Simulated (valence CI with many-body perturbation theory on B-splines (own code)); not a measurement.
**Forbidden lines of Rf31+**

Computed by configuration interaction combined with many-body perturbation theory (CI+MBPT): five valence electrons over a frozen Dirac-Fock core [Xe] 4f14, a basis of 7 s, 7 p, 8 d, 6 f, 4 g, 1 h functions for each j, with the one-electron correlation potential Σ1, the two-electron term Σ2, the three-electron term Σ3, Breit, model QED; selected CI, second order for the rest, scaled by the run's own slope (own B-spline code, finite nucleus).

No measured spectrum was set against this ion. As an estimate, large intervals hold to a few tenths of a per cent, small ones and those within an open d or f shell to about a per cent. Excitations out of the core, of the other parity, are not computed and may begin above about 109 eV (a cautious bound); beyond it only levels of the ground parity were kept, without lifetimes.

Lines 51 to 100 of 120 in falling wavelength, among levels below 108.57 eV, chosen from the decays that carry over 1 % of a level's rate. Wavelengths and rates use the calculated energies. Electric multipoles are in the length gauge, E1 and E2 with the static RPA response of the core. S is in atomic units (e²a₀⁴ for E2 and M2, e²a₀⁶ for E3), for M1 in squared Bohr magnetons. Weak lines are less certain than strong ones. Lines between different terms over intervals too small for the method are left out, as are lines whose strength nearly cancels.

Levels are named by their leading jj configuration (3d3/2^4 stands for four electrons in 3d with j = 3/2), which in mixed levels can hold well under half, so a name can repeat and another be missing. Letters in brackets count levels of one name in rising energy.

| λ vac (Å) | Upper | Lower | Type | A (s⁻¹) | S (a.u.) |
| --- | --- | --- | --- | --- | --- |
| 515.6 | (5d3/2 5d5/2^4) J=5/2 [a] | (5d3/2^2 5d5/2^3) J=7/2 [a] | M1 | 7.01e+04 | 2.14e+00 |
| 515.5 | (5d3/2 5d5/2^4) J=9/2 | (5d3/2^2 5d5/2^3) J=7/2 [b] | M1 | 2.83e+04 | 1.44e+00 |
| 514.6 | (5d3/2^3 5d5/2^2) J=3/2 [a] | (5d3/2^4 5d5/2) J=5/2 | M1 | 1.44e+05 | 2.91e+00 |
| 514.4 | (5d3/2^2 5d5/2^3) J=3/2 [b] | (5d3/2^3 5d5/2^2) J=1/2 | M1 | 1.05e+04 | 2.11e-01 |
| 514.1 | (5d3/2^2 5d5/2^3) J=13/2 | (5d3/2^3 5d5/2^2) J=11/2 | M1 | 2.22e+04 | 1.57e+00 |
| 505.8 | (5d3/2 5d5/2^4) J=9/2 | (5d3/2^2 5d5/2^3) J=9/2 [b] | M1 | 8.80e+04 | 4.22e+00 |
| 504.1 | (5d3/2 5d5/2^4) J=3/2 [a] | (5d3/2^2 5d5/2^3) J=5/2 [b] | M1 | 4.17e+04 | 7.92e-01 |
| 502.5 | (5d3/2^2 5d5/2^3) J=7/2 [b] | (5d3/2^3 5d5/2^2) J=5/2 [b] | M1 | 2.85e+03 | 1.07e-01 |
| 502.2 | (5d3/2^2 5d5/2^3) J=3/2 [a] | (5d3/2^3 5d5/2^2) J=3/2 [a] | M1 | 1.31e+05 | 2.47e+00 |
| 500.2 | (5d3/2 5d5/2^4) J=3/2 [a] | (5d3/2^2 5d5/2^3) J=3/2 [a] | M1 | 1.49e+05 | 2.77e+00 |
| 499.9 | (5d3/2 5d5/2^4) J=5/2 [b] | (5d3/2^2 5d5/2^3) J=3/2 [b] | M1 | 5.14e+04 | 1.43e+00 |
| 498.3 | (5d3/2^2 5d5/2^3) J=5/2 [b] | (5d3/2^3 5d5/2^2) J=3/2 [a] | M1 | 2.21e+04 | 6.09e-01 |
| 496.3 | (5d3/2^2 5d5/2^3) J=5/2 [c] | (5d3/2^3 5d5/2^2) J=5/2 [b] | M1 | 5.07e+03 | 1.38e-01 |
| 494.1 | (5d3/2^2 5d5/2^3) J=3/2 [b] | (5d3/2^3 5d5/2^2) J=5/2 [b] | M1 | 3.92e+04 | 7.02e-01 |
| 493.4 | (5d3/2^2 5d5/2^3) J=9/2 [b] | (5d3/2^3 5d5/2^2) J=9/2 | M1 | 1.02e+05 | 4.55e+00 |
| 492.0 | (5d3/2 5d5/2^4) J=11/2 | (5d3/2^2 5d5/2^3) J=13/2 | M1 | 3.24e+04 | 1.72e+00 |
| 490.0 | (5d3/2^2 5d5/2^3) J=5/2 [b] | (5d3/2^3 5d5/2^2) J=7/2 [a] | M1 | 5.09e+04 | 1.33e+00 |
| 486.0 | (5d3/2 5d5/2^4) J=3/2 [a] | (5d3/2^2 5d5/2^3) J=1/2 [a] | M1 | 1.08e+05 | 1.84e+00 |
| 484.5 | (5d3/2^2 5d5/2^3) J=7/2 [b] | (5d3/2^3 5d5/2^2) J=9/2 | M1 | 3.06e+04 | 1.03e+00 |
| 482.7 | (5d3/2^3 5d5/2^2) J=9/2 | (5d3/2^4 5d5/2) J=5/2 | E2 | 1.56e+02 | 3.66e-02 |
| 481.8 | (5d3/2^2 5d5/2^3) J=1/2 [b] | (5d3/2^3 5d5/2^2) J=1/2 | M1 | 6.51e+04 | 5.39e-01 |
| 481.3 | (5d3/2 5d5/2^4) J=7/2 [a] | (5d3/2^2 5d5/2^3) J=9/2 [a] | M1 | 9.75e+04 | 3.22e+00 |
| 478.9 | (5d3/2^2 5d5/2^3) J=7/2 [a] | (5d3/2^3 5d5/2^2) J=5/2 [a] | M1 | 4.02e+04 | 1.31e+00 |
| 478.9 | (5d3/2^2 5d5/2^3) J=7/2 [c] | (5d3/2^3 5d5/2^2) J=7/2 [b] | M1 | 3.89e+04 | 1.27e+00 |
| 471.1 | (5d3/2^2 5d5/2^3) J=9/2 [b] | (5d3/2^3 5d5/2^2) J=11/2 | M1 | 3.31e+04 | 1.28e+00 |
| 467.2 | (5d3/2 5d5/2^4) J=5/2 [a] | (5d3/2^2 5d5/2^3) J=5/2 [a] | M1 | 3.30e+05 | 7.49e+00 |
| 466.1 | (5d3/2^3 5d5/2^2) J=5/2 [b] | (5d3/2^4 5d5/2) J=5/2 | M1 | 2.03e+03 | 4.57e-02 |
| 466.1 | (5d3/2^3 5d5/2^2) J=5/2 [b] | (5d3/2^4 5d5/2) J=5/2 | E2 | 7.16e+02 | 8.44e-02 |
| 465.7 | (5d3/2 5d5/2^4) J=11/2 | (5d3/2^2 5d5/2^3) J=9/2 [a] | M1 | 4.25e+04 | 1.91e+00 |
| 465.2 | (5d3/2 5d5/2^4) J=7/2 [a] | (5d3/2^2 5d5/2^3) J=7/2 [a] | M1 | 8.43e+04 | 2.52e+00 |
| 459.9 | (5d3/2^2 5d5/2^3) J=3/2 [c] | (5d3/2^3 5d5/2^2) J=3/2 [b] | M1 | 2.47e+04 | 3.57e-01 |
| 459.7 | (5d3/2 5d5/2^4) J=11/2 | (5d3/2^2 5d5/2^3) J=11/2 | M1 | 1.36e+05 | 5.86e+00 |
| 458.0 | (5d3/2^2 5d5/2^3) J=7/2 [c] | (5d3/2^3 5d5/2^2) J=5/2 [b] | M1 | 1.77e+04 | 5.04e-01 |
| 456.7 | (5d3/2^2 5d5/2^3) J=9/2 [b] | (5d3/2^3 5d5/2^2) J=7/2 [a] | M1 | 2.87e+04 | 1.01e+00 |
| 451.0 | (5d3/2^2 5d5/2^3) J=5/2 [c] | (5d3/2^3 5d5/2^2) J=3/2 [a] | M1 | 2.85e+04 | 5.82e-01 |
| 450.5 | (5d3/2 5d5/2^4) J=5/2 [b] | (5d3/2^2 5d5/2^3) J=5/2 [b] | M1 | 6.83e+04 | 1.39e+00 |
| 449.4 | (5d3/2^3 5d5/2^2) J=1/2 | (5d3/2^4 5d5/2) J=5/2 | E2 | 4.46e+02 | 1.46e-02 |
| 449.2 | (5d3/2^2 5d5/2^3) J=3/2 [b] | (5d3/2^3 5d5/2^2) J=3/2 [a] | M1 | 2.07e+04 | 2.78e-01 |
| 449.1 | (5d3/2^2 5d5/2^3) J=7/2 [b] | (5d3/2^3 5d5/2^2) J=7/2 [a] | M1 | 1.99e+03 | 5.35e-02 |
| 447.4 | (5d3/2 5d5/2^4) J=5/2 [b] | (5d3/2^2 5d5/2^3) J=3/2 [a] | M1 | 2.12e+04 | 4.23e-01 |
| 446.3 | (5d3/2^3 5d5/2^2) J=7/2 [b] | (5d3/2^4 5d5/2) J=5/2 | M1 | 2.61e+03 | 6.87e-02 |
| 444.2 | (5d3/2^2 5d5/2^3) J=5/2 [c] | (5d3/2^3 5d5/2^2) J=7/2 [a] | M1 | 6.41e+04 | 1.25e+00 |
| 443.0 | (5d3/2^2 5d5/2^3) J=7/2 [c] | (5d3/2^3 5d5/2^2) J=9/2 | M1 | 3.79e+04 | 9.77e-01 |
| 440.6 | (5d3/2 5d5/2^4) J=9/2 | (5d3/2^2 5d5/2^3) J=9/2 [a] | M1 | 3.02e+03 | 9.58e-02 |
| 440.0 | (5d3/2^2 5d5/2^3) J=9/2 [c] | (5d3/2^3 5d5/2^2) J=7/2 [b] | M1 | 4.03e+04 | 1.27e+00 |
| 438.4 | (5d3/2^2 5d5/2^3) J=5/2 [d] | (5d3/2^3 5d5/2^2) J=3/2 [b] | M1 | 3.95e+04 | 7.41e-01 |
| 436.9 | (5d3/2^2 5d5/2^3) J=3/2 [a] | (5d3/2^3 5d5/2^2) J=5/2 [a] | M1 | 7.72e+04 | 9.55e-01 |
| 435.3 | (5d3/2 5d5/2^4) J=9/2 | (5d3/2^2 5d5/2^3) J=11/2 | M1 | 2.88e+04 | 8.81e-01 |
| 434.0 | (5d3/2^2 5d5/2^3) J=5/2 [b] | (5d3/2^3 5d5/2^2) J=5/2 [a] | M1 | 1.65e+03 | 2.99e-02 |
| 427.0 | (5d3/2 5d5/2^4) J=9/2 | (5d3/2^2 5d5/2^3) J=7/2 [a] | M1 | 4.25e+04 | 1.23e+00 |

The run behind this needed 13 min of wall time on one thread of Intel Xeon at 2.3 GHz. The host was shared with other jobs, which can slow a run.
